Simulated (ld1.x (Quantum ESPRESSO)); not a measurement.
Logarithmic derivatives: thallium (Tl), TM

```
Element                 : thallium
Generator               : ld1.x (Quantum ESPRESSO) 7.5
Type                    : norm-conserving Troullier–Martins (Kleinman–Bylander form)
Functional              : revPBE
Relativity              : fully relativistic
Frozen core             : [Xe] 4f14 5d10
Valence charge          : 3
Reference configuration : 6s2 6p0.5 (charge +0.5)
Partial waves           : 6s (bound): rc 2.05 bohr; 6p (bound): rc 3.05 bohr; 6d channel at -0.15 Ry: rc 2.75 bohr
Local potential         : the d channel
Core correction         : Bessel-smoothed model core inside 1.45 bohr
```

Open shells are filled in proportion to 2j + 1 (rel_dist='average').

The phase is arctan(r·u′/u) with u = r·R(r), unwrapped; energies in Ry, scanned from -3 to 5 Ry. A pole is an energy at which the radial function vanishes at the test radius. The pseudo phase is shifted by a multiple of π to meet the all-electron one at the reference energy, and phase errors are pseudo minus all-electron; the curves can meet again beyond the range given. Levels narrower than the energy grid can be missing from the lists of poles.

| channel | radius (bohr) | reference energy (Ry) | poles, all-electron | poles, pseudo | unbroken range about the reference energy with phases within 0.05 rad | phase error 1 Ry above the reference energy (rad) |
| --- | --- | --- | --- | --- | --- | --- |
| s | 3.32 | -0.93 | -0.48, 4.38 | -0.49, 0.57 | below -0.1 | -0.107 |
| p1/2 | 3.32 | -0.44 | 0.38 | 0.42 | below 1.4 | +0.013 |
| p3/2 | 3.32 | -0.35 | 0.75 | 0.79 | below 2.0 | +0.007 |
| d3/2 | 3.32 | -0.15 | -1.45, 2.43 | 0.22, 4.36 | -1.2 to 0.1 | -1.855 |
| d5/2 | 3.32 | -0.15 | -1.27, 2.54 | 0.22, 4.36 | -0.9 to 0.1 | -2.024 |

Note: ghost states, extra bound levels that the all-electron valence spectrum of the same l lacks: s at -244.1 eV, p1/2 at -123.4 eV, p3/2 at -116.0 eV. A true bound ghost makes a file unfit for plane-wave use.

Phases in the d5/2 channel:

| E (Ry) | all-electron | pseudo |
| --- | --- | --- |
| -3.00 | 1.390 | -1.746 |
| -2.52 | 1.370 | -1.761 |
| -2.04 | 1.339 | -1.780 |
| -1.56 | 1.243 | -1.806 |
| -1.08 | -1.763 | -1.843 |
| -0.60 | -1.873 | -1.900 |
| -0.12 | -2.009 | -2.015 |
| 0.36 | -2.381 | -5.182 |
| 0.84 | -3.670 | -5.706 |
| 1.32 | -4.384 | -6.776 |
| 1.80 | -4.583 | -7.389 |
| 2.28 | -4.676 | -7.606 |
| 2.76 | -4.739 | -7.708 |
| 3.24 | -4.793 | -7.769 |
| 3.72 | -4.857 | -7.811 |
| 4.20 | -4.957 | -7.844 |
| 4.68 | -5.206 | -7.873 |

Timing: the run behind this took 2.3 s on one thread (processor not recorded).
